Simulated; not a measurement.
Polarisabilities and homonuclear dispersion coefficients (atomic units). Calculated with a radial shooting solver on a logarithmic mesh with Libxc functionals: scalar-relativistic Kohn-Sham, PBE, spin-unpolarised, spherical densities, finite nucleus; Fermi nuclear charge, rms radius of each element as measured or else 0.836 A^(1/3) + 0.57 fm. Response by self-consistent Sternheimer equations with the Hartree and adiabatic LDA kernel, the relativistic mass of each level held fixed and spin-orbit coupling left out. For heavy and open-shell atoms this level of theory can miss by tens of per cent. "Uncoupled" leaves out the induced potential. Quadrupole and octupole values are given only where no p, d or f shell is open.

| species | configuration | alpha1 (bohr^3) | alpha1, uncoupled | alpha2 (bohr^5) | alpha3 (bohr^7) | C6 | C8 | recommended alpha1 |
|---|---|---|---|---|---|---|---|---|
| Sm | [Xe] 4f6 6s2 | 180.7 | 382.9 | - | - | 2912 | - | 192 +/- 20 |
| Ru+ | [Kr] 4d7 | 16.99 | 26.01 | - | - | 108.5 | - | - |
| Bi+ | [Hg] 6p2 | 28.79 | 45.35 | - | - | 266.5 | - | - |
| Gd3+ | [Xe] 4f7 | 5.936 | 11.43 | - | - | 32.75 | - | - |
| Tl | [Hg] 6p1 | 94.49 | 123.8 | - | - | 959.1 | - | 50 +/- 2 |
| Lr2+ | [Rn] 5f14 7s1 | 23.72 | 38.31 | 304.4 | 1792 | 168.2 | 6676 | - |

Recommended values: Schwerdtfeger and Nagle, table of static dipole polarisabilities (2023 update), measured or computed.

Beside tabulated values, note that spin-unpolarised runs miss the spin-polarisation part of the exchange energy of open shells.

Run times: 6 timed runs behind this took 0.55 to 1.1 s of wall time each (median 0.78 s), on one thread (processor not recorded).
